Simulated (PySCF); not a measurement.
Someone meant to run DF-HF/def2-SVP (PySCF) on Cl4Hf (SMILES [Cl][Hf]([Cl])([Cl])[Cl]), singlet, geometry from GFN2-xTB (such geometries of metal compounds can be far from the true shape) (core potentials on Hf).

PySCF was given this input:
```python
from pyscf import gto, scf

mol = gto.M(
    atom='''
Hf   -0.00000000    0.00000000   -0.00000000
Cl    1.78045031   -0.57805925   -1.23717810
Cl    0.66517234    0.48418292    2.08755314
Cl   -0.98826069    1.79908379   -0.90631327
Cl   -1.45736195   -1.70520746    0.05593824
''',
    basis='def2-svp',
    ecp={'Hf': 'def2-svp'},
    verbose=4,
    spin=2,
)

mf = scf.UHF(mol)
mf = mf.density_fit(auxbasis='def2-universal-jkfit')
mf.kernel()
```

It wrote (shortened):

```
cycle= 8 E= -1884.9496915079  delta_E= -0.000197  |g|= 0.00742  |ddm|= 0.0274
cycle= 9 E= -1884.94997028532  delta_E= -0.000279  |g|= 0.00638  |ddm|= 0.0366
cycle= 10 E= -1884.95005119966  delta_E= -8.09e-05  |g|= 0.00647  |ddm|= 0.0105
cycle= 11 E= -1884.94991616062  delta_E= 0.000135  |g|= 0.00578  |ddm|= 0.0211
cycle= 12 E= -1884.94998535149  delta_E= -6.92e-05  |g|= 0.00519  |ddm|= 0.0236
cycle= 13 E= -1884.95035718425  delta_E= -0.000372  |g|= 0.00441  |ddm|= 0.0733
cycle= 14 E= -1884.9507465622  delta_E= -0.000389  |g|= 0.00402  |ddm|= 0.0854
cycle= 15 E= -1884.95091842972  delta_E= -0.000172  |g|= 0.00385  |ddm|= 0.0386
cycle= 16 E= -1884.9511164651  delta_E= -0.000198  |g|= 0.00379  |ddm|= 0.0454
cycle= 17 E= -1884.95131870964  delta_E= -0.000202  |g|= 0.00375  |ddm|= 0.0458
cycle= 18 E= -1884.9515024938  delta_E= -0.000184  |g|= 0.00372  |ddm|= 0.0422
cycle= 19 E= -1884.95193973629  delta_E= -0.000437  |g|= 0.00364  |ddm|= 0.103
cycle= 20 E= -1884.95204508247  delta_E= -0.000105  |g|= 0.00359  |ddm|= 0.0257
cycle= 21 E= -1884.95280749492  delta_E= -0.000762  |g|= 0.00388  |ddm|= 0.196
cycle= 22 E= -1884.95280859617  delta_E= -1.1e-06  |g|= 0.00362  |ddm|= 0.0144
cycle= 23 E= -1884.9534101757  delta_E= -0.000602  |g|= 0.00307  |ddm|= 0.169
cycle= 24 E= -1884.9539891569  delta_E= -0.000579  |g|= 0.00312  |ddm|= 0.186
cycle= 25 E= -1884.95415017521  delta_E= -0.000161  |g|= 0.00363  |ddm|= 0.063
cycle= 26 E= -1884.95403047791  delta_E= 0.00012  |g|= 0.00415  |ddm|= 0.0505
cycle= 27 E= -1884.95446566786  delta_E= -0.000435  |g|= 0.0036  |ddm|= 0.171
cycle= 28 E= -1884.95426567629  delta_E= 0.0002  |g|= 0.00318  |ddm|= 0.087
cycle= 29 E= -1884.95423077499  delta_E= 3.49e-05  |g|= 0.00577  |ddm|= 0.0176
cycle= 30 E= -1884.95432858134  delta_E= -9.78e-05  |g|= 0.00374  |ddm|= 0.0411
cycle= 31 E= -1884.95458531215  delta_E= -0.000257  |g|= 0.0073  |ddm|= 0.158
cycle= 32 E= -1884.95471819729  delta_E= -0.000133  |g|= 0.00268  |ddm|= 0.0795
cycle= 33 E= -1884.95480879068  delta_E= -9.06e-05  |g|= 0.00133  |ddm|= 0.092
cycle= 34 E= -1884.95482699305  delta_E= -1.82e-05  |g|= 0.00102  |ddm|= 0.0256
cycle= 35 E= -1884.95485477486  delta_E= -2.78e-05  |g|= 0.00089  |ddm|= 0.044
cycle= 36 E= -1884.95486866333  delta_E= -1.39e-05  |g|= 0.000728  |ddm|= 0.0323
cycle= 37 E= -1884.95488198825  delta_E= -1.33e-05  |g|= 0.000828  |ddm|= 0.0417
cycle= 38 E= -1884.95488285211  delta_E= -8.64e-07  |g|= 0.00105  |ddm|= 0.00924
cycle= 39 E= -1884.95489030663  delta_E= -7.45e-06  |g|= 0.000399  |ddm|= 0.034
cycle= 40 E= -1884.95489309327  delta_E= -2.79e-06  |g|= 0.000335  |ddm|= 0.0139
cycle= 41 E= -1884.95489362127  delta_E= -5.28e-07  |g|= 0.000274  |ddm|= 0.00226
cycle= 42 E= -1884.95489457808  delta_E= -9.57e-07  |g|= 0.000211  |ddm|= 0.00354
cycle= 43 E= -1884.95489520806  delta_E= -6.3e-07  |g|= 0.000149  |ddm|= 0.00322
cycle= 44 E= -1884.9548955773  delta_E= -3.69e-07  |g|= 9.32e-05  |ddm|= 0.0031
cycle= 45 E= -1884.95489568883  delta_E= -1.12e-07  |g|= 6.23e-05  |ddm|= 0.00169
cycle= 46 E= -1884.95489572524  delta_E= -3.64e-08  |g|= 4.87e-05  |ddm|= 0.000655
cycle= 47 E= -1884.95489576005  delta_E= -3.48e-08  |g|= 3.69e-05  |ddm|= 0.00116
cycle= 48 E= -1884.95489577987  delta_E= -1.98e-08  |g|= 2.99e-05  |ddm|= 0.000599
cycle= 49 E= -1884.95489579028  delta_E= -1.04e-08  |g|= 2.32e-05  |ddm|= 0.00044
cycle= 50 E= -1884.95489579578  delta_E= -5.5e-09  |g|= 2.15e-05  |ddm|= 0.000211
SCF not converged.
SCF energy = -1884.95489579578 after 50 cycles  <S^2> = 2.0278056  2S+1 = 3.0184801
```

Question: Diagnose this run.

Answer: The spin was typed as 2, another state of the same parity. The run doesn't converge: `SCF not converged.`. Mend: spin=0.
```diff
     ecp={'Hf': 'def2-svp'},
-    spin=2,
 )
-mf = scf.UHF(mol)
+mf = scf.RHF(mol)
 mf = mf.density_fit(auxbasis='def2-universal-jkfit')
```
The mended run converges to -1885.21908 Eh.
